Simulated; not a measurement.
Input:

Input:
```yaml
crystal:
  periodic: [false, false, false]
  atoms:
    - {symbol: O, position_ang: [0.72648472, -0.37165007, 0.01184410]}
    - {symbol: O, position_ang: [-0.57788575, 0.41299156, -0.01217155]}
    - {symbol: H, position_ang: [-1.18879170, -0.33073200, 0.00261956]}
basis:
  gaussian:
    orbitals: 6-31G
total_charge: -1
magnetization: {spin_polarized: false}
correlation: {method: ccsd_t, electrons: outside_noble_gas}
```

Q: Which total energy does the run end on?

A: -150.35360 Eh (CCSD(T)/6-31G). The basis has 20 functions.
